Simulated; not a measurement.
Charge is removed step by step from the 7s down level of Rf, starting from [Rn] 5f14 6d2 7s(up 1, down 1). All-electron calculation, scalar-relativistic Kohn-Sham, r2SCAN, spin-polarised, spherical densities, finite nucleus; open shells are filled with parallel spins first (spin-orbit coupling, left out, can overturn this in heavy ions); meta-GGA in the generalised Kohn-Sham scheme; Fermi nuclear charge, rms radius 5.95 fm (estimated from 0.836 A^(1/3) + 0.57 fm). Program: a radial shooting solver on a logarithmic mesh with Libxc functionals.

removed (e),E - E(0) (eV),eigenvalue (eV),E minus straight line (eV)
0,0.000,-5.306,0.000
0.25,1.473,-6.486,-0.420
0.5,3.238,-7.638,-0.548
0.75,5.283,-8.716,-0.397
1,7.573,-9.496,0.000

Removing the whole electron costs 7.573 eV by Delta-SCF, against 5.306 eV from minus the eigenvalue at the starting occupation. Slater's transition state (half an electron removed) gives 7.638 eV. Integrating minus the eigenvalue over the occupation (Janak's theorem) gives 7.574 eV. In this scalar-relativistic scheme the density is built from large components alone, so the theorem holds only approximately. The mean slope of the eigenvalue, de/dn, is 4.19 eV per electron.

Timing: 5 timed runs behind this took 0.36 to 0.4 s of wall time each (median 0.38 s), on one thread (processor not recorded).
